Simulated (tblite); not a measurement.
Record of a relaxation.

C4H15AsSi2.
Numbering: `[CH3:1][CH2:2][C@@H:3]([SiH3:4])[Si@@H:5]([CH3:6])[AsH2:7]` (hydrogens: H8, H9, H10 on C1; H11, H12 on C2; H13 on C3; H14, H15, H16 on Si4; H17 on Si5; H18, H19, H20 on C6; H21, H22 on As7)

Computed with GFN2-xTB (tblite), gas phase: L-BFGS steps from a force-field or distance-geometry start until the largest atomic force falls under 0.01 eV/Å. 6 of its 238 geometries are shown.

Step 0: E = -598.0583 eV, largest atomic force 2.032 eV/Å
```
atom  x, y, z in Å  |  force x, y, z in eV/Å
C1     -2.777   -0.629   -0.433   -1.777  -0.946  -0.273
C2     -1.426   -1.061    0.040    1.053  -0.276   0.962
C3     -0.386   -0.084   -0.470   -0.257  -0.012  -0.958
Si4    -0.868    1.591    0.213   -0.124   0.708   0.767
Si5     1.347   -0.582    0.006    1.031  -0.209   0.481
C6      2.499    0.118   -1.301   -0.036   0.038  -0.300
As7     1.913    0.089    2.145   -1.207   0.121   1.421
H8     -3.107   -1.268   -1.282    0.096   0.351   0.496
H9     -2.788    0.406   -0.804   -0.243  -0.621   0.281
H10    -3.504   -0.787    0.408    0.328   0.412  -0.975
H11    -1.345   -0.974    1.169   -0.222  -0.515  -0.972
H12    -1.190   -2.111   -0.265   -0.213   0.736   0.343
H13    -0.453   -0.006   -1.575    0.035  -0.320   0.358
H14    -0.888    2.578   -0.856   -0.005   0.189  -0.103
H15     0.093    1.915    1.281   -0.089   0.256  -0.035
H16    -2.197    1.463    0.849    0.373   0.430   0.075
H17     1.461   -2.037   -0.053   -0.039  -0.405   0.030
H18     2.140    1.132   -1.547    0.480  -0.536  -0.222
H19     3.513    0.171   -0.878   -0.329  -0.017  -0.616
H20     2.433   -0.569   -2.169    0.472   0.875   0.337
H21     2.503    1.540    2.039    0.509  -1.026  -0.296
H22     3.017   -0.874    2.682    0.166   0.766  -0.801
```

Step 47: E = -599.2613 eV, largest atomic force 0.133 eV/Å
```
atom  x, y, z in Å  |  force x, y, z in eV/Å
C1     -2.878   -0.888   -0.454    0.038   0.008   0.018
C2     -1.513   -0.966    0.220    0.105   0.040   0.059
C3     -0.485   -0.008   -0.400    0.004  -0.025  -0.025
Si4    -0.824    1.807    0.109    0.022  -0.077  -0.026
Si5     1.298   -0.585    0.043   -0.120  -0.057   0.000
C6      2.574    0.206   -1.131    0.008   0.029  -0.023
As7     1.882   -0.135    2.263   -0.069   0.030   0.012
H8     -2.845   -1.349   -1.440    0.033   0.024  -0.004
H9     -3.187    0.147   -0.576   -0.028   0.004   0.035
H10    -3.628   -1.408    0.139    0.001  -0.010  -0.019
H11    -1.609   -0.731    1.284   -0.050   0.017   0.030
H12    -1.159   -2.000    0.166    0.021   0.040  -0.077
H13    -0.575   -0.084   -1.489   -0.013  -0.031   0.043
H14    -0.882    2.689   -1.060    0.043  -0.028  -0.038
H15     0.253    2.264    1.008   -0.067   0.033   0.011
H16    -2.109    1.908    0.809    0.043   0.022   0.033
H17     1.328   -2.049   -0.185    0.027  -0.055  -0.046
H18     2.392    1.270   -1.229   -0.009   0.098  -0.007
H19     3.569    0.080   -0.718    0.073  -0.007   0.030
H20     2.581   -0.221   -2.127   -0.076  -0.051  -0.055
H21     2.695    1.054    1.844    0.002   0.019   0.031
H22     3.112   -0.982    2.121    0.014  -0.024   0.018
```

Step 95: E = -599.3134 eV, largest atomic force 0.094 eV/Å
```
atom  x, y, z in Å  |  force x, y, z in eV/Å
C1     -2.871   -0.893   -0.314   -0.018  -0.007  -0.005
C2     -1.463   -0.966    0.262    0.010  -0.009   0.027
C3     -0.464   -0.049   -0.446    0.045  -0.008  -0.009
Si4    -0.736    1.798   -0.064   -0.008   0.005  -0.032
Si5     1.321   -0.593    0.010   -0.005  -0.023  -0.068
C6      2.537    0.319   -1.145   -0.001  -0.007  -0.013
As7     1.685   -0.229    2.290   -0.041   0.083  -0.018
H8     -2.862   -1.115   -1.379    0.038   0.012  -0.009
H9     -3.296    0.098   -0.174   -0.012  -0.007  -0.016
H10    -3.518   -1.621    0.173   -0.013   0.031   0.028
H11    -1.498   -0.714    1.327    0.023  -0.002   0.052
H12    -1.116   -2.001    0.187   -0.005  -0.041  -0.009
H13    -0.585   -0.204   -1.521   -0.002  -0.001  -0.006
H14    -0.581    2.578   -1.297    0.011  -0.005   0.033
H15     0.242    2.258    0.941   -0.021   0.011  -0.011
H16    -2.068    2.034    0.495   -0.047   0.039   0.000
H17     1.435   -2.042   -0.303   -0.002   0.018  -0.011
H18     2.426    1.398   -1.057    0.017  -0.065   0.009
H19     3.566    0.065   -0.904   -0.042   0.023   0.017
H20     2.370    0.051   -2.185    0.017   0.038   0.018
H21     2.572    0.957    2.027   -0.018  -0.046   0.008
H22     2.893   -1.109    2.274    0.071  -0.040   0.017
```

Step 142: E = -599.3545 eV, largest atomic force 0.031 eV/Å
```
atom  x, y, z in Å  |  force x, y, z in eV/Å
C1     -2.874   -0.889   -0.078    0.009  -0.008   0.006
C2     -1.413   -0.941    0.351   -0.013  -0.003   0.005
C3     -0.480   -0.088   -0.513   -0.020  -0.007   0.002
Si4    -0.765    1.781   -0.303   -0.014   0.019  -0.015
Si5     1.327   -0.596   -0.109   -0.012   0.022   0.018
C6      2.560    0.486   -1.079    0.000  -0.017   0.011
As7     1.623   -0.421    2.208    0.005  -0.007  -0.016
H8     -2.975   -1.188   -1.120    0.008   0.001   0.014
H9     -3.278    0.114    0.031    0.001   0.002   0.000
H10    -3.469   -1.566    0.532   -0.008   0.006  -0.009
H11    -1.333   -0.615    1.396   -0.006  -0.017  -0.004
H12    -1.085   -1.987    0.312    0.007   0.021   0.006
H13    -0.669   -0.344   -1.559    0.004  -0.010  -0.021
H14     0.002    2.501   -1.326    0.006  -0.011   0.022
H15    -0.325    2.184    1.043    0.005  -0.020  -0.002
H16    -2.172    2.158   -0.473    0.007   0.005   0.005
H17     1.488   -1.996   -0.576    0.012   0.009  -0.006
H18     2.520    1.512   -0.723    0.015   0.014  -0.008
H19     3.573    0.124   -0.931    0.005   0.001  -0.008
H20     2.361    0.496   -2.145   -0.002  -0.010  -0.003
H21     2.618    0.692    2.065   -0.005   0.012   0.001
H22     2.759   -1.400    2.195   -0.004  -0.001   0.001
```

Step 190: E = -599.3587 eV, largest atomic force 0.026 eV/Å
```
atom  x, y, z in Å  |  force x, y, z in eV/Å
C1     -2.874   -0.900   -0.117   -0.021   0.003  -0.007
C2     -1.421   -0.949    0.335   -0.016  -0.001   0.001
C3     -0.485   -0.074   -0.503   -0.004  -0.002   0.001
Si4    -0.760    1.786   -0.212   -0.012  -0.005  -0.006
Si5     1.319   -0.590   -0.103    0.013  -0.022  -0.003
C6      2.567    0.418   -1.130    0.007   0.009  -0.004
As7     1.627   -0.359    2.205    0.003   0.008   0.002
H8     -2.958   -1.213   -1.156    0.004   0.007   0.008
H9     -3.278    0.106   -0.029    0.012  -0.011   0.005
H10    -3.483   -1.567    0.491   -0.001   0.004  -0.004
H11    -1.358   -0.643    1.386    0.001   0.012   0.008
H12    -1.085   -1.992    0.286    0.010  -0.001  -0.020
H13    -0.671   -0.294   -1.558    0.000  -0.001   0.003
H14     0.078    2.557   -1.136   -0.004  -0.008   0.002
H15    -0.389    2.090    1.180    0.000   0.006   0.007
H16    -2.151    2.193   -0.435    0.001   0.005  -0.003
H17     1.459   -2.005   -0.536   -0.001   0.007   0.015
H18     2.539    1.468   -0.853    0.002  -0.007  -0.004
H19     3.575    0.056   -0.949    0.002   0.002  -0.007
H20     2.377    0.349   -2.197    0.003   0.004   0.009
H21     2.528    0.828    2.032   -0.010  -0.007   0.002
H22     2.835   -1.248    2.196    0.010  -0.001  -0.008
```

Step 237: E = -599.3657 eV, largest atomic force 0.010 eV/Å
```
atom  x, y, z in Å  |  force x, y, z in eV/Å
C1     -2.885   -0.823   -0.074    0.002   0.003   0.000
C2     -1.417   -1.016    0.282    0.006   0.001  -0.004
C3     -0.466   -0.109   -0.500    0.008   0.005  -0.001
Si4    -0.769    1.741   -0.165   -0.003  -0.006  -0.007
Si5     1.334   -0.634   -0.086   -0.001   0.001  -0.006
C6      2.588    0.314   -1.165    0.000   0.000   0.000
As7     1.678   -0.349    2.209   -0.004   0.004   0.002
H8     -3.034   -0.944   -1.145    0.006  -0.003  -0.003
H9     -3.225    0.170    0.209   -0.006   0.001   0.007
H10    -3.501   -1.558    0.442   -0.004   0.003   0.005
H11    -1.282   -0.837    1.357    0.001  -0.003  -0.004
H12    -1.150   -2.062    0.094    0.000  -0.002   0.000
H13    -0.627   -0.293   -1.567   -0.001   0.003   0.007
H14     0.278    2.539   -0.812   -0.002   0.002  -0.002
H15    -0.736    1.964    1.288    0.000  -0.001   0.002
H16    -2.055    2.194   -0.703    0.001   0.001   0.000
H17     1.457   -2.068   -0.456   -0.001   0.003   0.001
H18     2.662    1.353   -0.855   -0.004  -0.006  -0.003
H19     3.575   -0.129   -1.066   -0.004   0.003   0.002
H20     2.323    0.299   -2.218    0.004  -0.002   0.003
H21     2.135    1.067    2.024   -0.004  -0.001   0.001
H22     3.105   -0.799    2.104    0.004  -0.005   0.000
```

Task: Summarise the path.

Result: The energy falls by 126.14 kJ/mol from step 0 to step 237; nine tenths of that is first reached at step 42. It rises by more than 0.2 meV at steps 102 and 201. The largest force goes from 2.032 to 0.010 eV/Å. Among the bonds As7–H21 changes most, from 1.570 to 1.500 Å; the atoms move by 0.695 Å rms after alignment.

The cost below is that of the whole relaxation. Hardware: Intel Xeon at 2.50 GHz, one thread, no GPU, shared host. Cost: 8.0 s of wall time.
